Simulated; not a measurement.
Sn II, 49 electrons, occupied as [Kr] 4d10 5s2 5p1. All-electron calculation, scalar-relativistic Kohn-Sham, PBE, spin-polarised, spherical densities, finite nucleus; open shells are filled with parallel spins first (spin-orbit coupling, left out, can overturn this in heavy ions); Fermi nuclear charge, rms radius 4.6519 fm. Program: a radial shooting solver on a logarithmic mesh with Libxc functionals.

Normalised radial functions P(r) = r R(r), r in bohr:

| r | 4d up | 4d down |
|---|---|---|
| 0.00299 | 0.0000 | 0.0000 |
| 0.003508 | 0.0001 | 0.0001 |
| 0.004084 | 0.0001 | 0.0001 |
| 0.004793 | 0.0002 | 0.0002 |
| 0.00558 | 0.0003 | 0.0003 |
| 0.006548 | 0.0004 | 0.0004 |
| 0.007623 | 0.0006 | 0.0006 |
| 0.008946 | 0.0010 | 0.0010 |
| 0.01041 | 0.0015 | 0.0015 |
| 0.01222 | 0.0023 | 0.0023 |
| 0.01423 | 0.0035 | 0.0035 |
| 0.0167 | 0.0053 | 0.0053 |
| 0.01944 | 0.0080 | 0.0080 |
| 0.02281 | 0.0121 | 0.0121 |
| 0.02655 | 0.0178 | 0.0179 |
| 0.03116 | 0.0266 | 0.0266 |
| 0.03628 | 0.0384 | 0.0385 |
| 0.04257 | 0.0560 | 0.0561 |
| 0.04956 | 0.0788 | 0.0790 |
| 0.05816 | 0.1111 | 0.1114 |
| 0.06771 | 0.1510 | 0.1514 |
| 0.07945 | 0.2036 | 0.2042 |
| 0.0925 | 0.2636 | 0.2643 |
| 0.1085 | 0.3350 | 0.3359 |
| 0.1264 | 0.4060 | 0.4071 |
| 0.1483 | 0.4753 | 0.4765 |
| 0.1726 | 0.5243 | 0.5257 |
| 0.2026 | 0.5429 | 0.5444 |
| 0.2358 | 0.5140 | 0.5154 |
| 0.2768 | 0.4210 | 0.4220 |
| 0.3222 | 0.2673 | 0.2679 |
| 0.3781 | 0.0421 | 0.0422 |
| 0.4402 | -0.2139 | -0.2146 |
| 0.5166 | -0.4958 | -0.4972 |
| 0.6014 | -0.7389 | -0.7409 |
| 0.7057 | -0.9298 | -0.9322 |
| 0.8215 | -1.0233 | -1.0259 |
| 0.9641 | -1.0217 | -1.0241 |
| 1.122 | -0.9384 | -0.9400 |
| 1.317 | -0.7922 | -0.7925 |
| 1.533 | -0.6277 | -0.6264 |
| 1.799 | -0.4559 | -0.4528 |
| 2.095 | -0.3124 | -0.3082 |
| 2.458 | -0.1927 | -0.1882 |
| 2.862 | -0.1109 | -0.1072 |
| 3.358 | -0.0552 | -0.0529 |
| 3.91 | -0.0250 | -0.0238 |
| 4.588 | -0.0093 | -0.0088 |
| 5.341 | -0.0031 | -0.0029 |
| 6.268 | -0.0008 | -0.0007 |
| 7.297 | -0.0002 | -0.0002 |
| 8.563 | 0.0000 | 0.0000 |
| 9.968 | 0.0000 | 0.0000 |
| 11.7 | 0.0000 | 0.0000 |
| 13.62 | 0.0000 | 0.0000 |
| 15.98 | 0.0000 | 0.0000 |
| 18.6 | 0.0000 | 0.0000 |

4d up: eigenvalue -33.829 eV, 1 radial node at r = 0.388 bohr, <r> = 1.10 bohr, 90 % of the charge inside 1.71 bohr. 4d down: eigenvalue -33.716 eV, 1 radial node at r = 0.388 bohr, <r> = 1.09 bohr, 90 % of the charge inside 1.70 bohr.

The run behind this took 0.32 s of wall time on one thread (processor not recorded).
